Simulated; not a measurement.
The gradient vanishes at this geometry of CaF2 (charge +1), reached from a start meant as [CaF2]+, here in pieces CaF + F (point group C∞v).

```xyz
3

Ca    -0.2486     1.4795    -1.3001
F     -0.0127     0.0755    -0.0663
F      0.2613    -1.5549     1.3664
```
Charge +1, spin multiplicity 2.

Question: A frequency calculation with PBE-D3(BJ)/def2-TZVP, unrestricted follows. What does it show?

Answer: Saddle of order 2, 55i, 55i cm⁻¹. Modes (cm⁻¹): 55i, 55i, 153, 669. The lowest imaginary mode moves mainly F2, F3. Stepping along it and relaxing lowers the energy by 29.6 kcal/mol: it rearranges (formed Ca1–F3), and the point group is then C2v (minimum). The finite-difference Hessian keeps the D3 coordination weights fixed. At the final point <S²> = 0.75. At the first point: Which piece holds the charge and spin is not read from the run.
